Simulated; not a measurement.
Species: Lv. Configuration: [Rn] 5f14 6d10 7s2 7p4 (a chosen configuration; the ground configuration is not known). Method: scalar-relativistic Kohn-Sham, PBE, spin-polarised, spherical densities, finite nucleus; open shells are filled with parallel spins first (spin-orbit coupling, left out, can overturn this in heavy ions); Fermi nuclear charge, rms radius 6.12 fm (estimated from 0.836 A^(1/3) + 0.57 fm); hard spherical wall at 6 bohr; computed with a radial shooting solver on a logarithmic mesh with Libxc functionals.

Normalised radial functions P(r) = r R(r), r in bohr:

| r | 6p down | 6d down | 7p down |
|---|---|---|---|
| 0.0004332 | 0.0022 | 0.0000 | 0.0007 |
| 0.0005871 | 0.0035 | 0.0000 | 0.0011 |
| 0.0007957 | 0.0055 | 0.0000 | 0.0018 |
| 0.001078 | 0.0087 | 0.0001 | 0.0028 |
| 0.00145 | 0.0134 | 0.0001 | 0.0043 |
| 0.001965 | 0.0210 | 0.0002 | 0.0067 |
| 0.002663 | 0.0325 | 0.0005 | 0.0104 |
| 0.003609 | 0.0498 | 0.0011 | 0.0159 |
| 0.004892 | 0.0749 | 0.0023 | 0.0239 |
| 0.006629 | 0.1099 | 0.0050 | 0.0350 |
| 0.008913 | 0.1538 | 0.0102 | 0.0490 |
| 0.01208 | 0.2050 | 0.0208 | 0.0653 |
| 0.01637 | 0.2495 | 0.0410 | 0.0794 |
| 0.02219 | 0.2606 | 0.0765 | 0.0830 |
| 0.03007 | 0.2001 | 0.1319 | 0.0636 |
| 0.04075 | 0.0393 | 0.2025 | 0.0123 |
| 0.05479 | -0.1849 | 0.2593 | -0.0591 |
| 0.07426 | -0.3469 | 0.2460 | -0.1104 |
| 0.1006 | -0.2377 | 0.0943 | -0.0750 |
| 0.1364 | 0.1689 | -0.1740 | 0.0550 |
| 0.1848 | 0.4776 | -0.3555 | 0.1516 |
| 0.2505 | 0.1778 | -0.1847 | 0.0517 |
| 0.3395 | -0.5052 | 0.2806 | -0.1647 |
| 0.4565 | -0.5931 | 0.5174 | -0.1741 |
| 0.6186 | 0.2477 | 0.1348 | 0.1128 |
| 0.8384 | 1.0833 | -0.5763 | 0.3235 |
| 1.136 | 1.0945 | -0.9770 | 0.1298 |
| 1.54 | 0.5825 | -0.8529 | -0.3134 |
| 2.087 | 0.1758 | -0.4852 | -0.6328 |
| 2.806 | 0.0303 | -0.1940 | -0.6613 |
| 3.803 | 0.0024 | -0.0505 | -0.4645 |
| 5.154 | 0.0001 | -0.0072 | -0.1669 |

6p down: eigenvalue -92.741 eV, 4 radial nodes at r = 0.0431, 0.122, 0.271, 0.575 bohr, <r> = 1.05 bohr, 90 % of the charge inside 1.49 bohr. 6d down: eigenvalue -24.707 eV, 3 radial nodes at r = 0.113, 0.285, 0.657 bohr, <r> = 1.40 bohr, 90 % of the charge inside 2.06 bohr. 7p down: eigenvalue -3.113 eV, 5 radial nodes at r = 0.0430, 0.122, 0.269, 0.559, 1.25 bohr, <r> = 2.83 bohr, 90 % of the charge inside 4.06 bohr.

The calculation behind this took 0.49 s of wall time on one thread (processor not recorded).
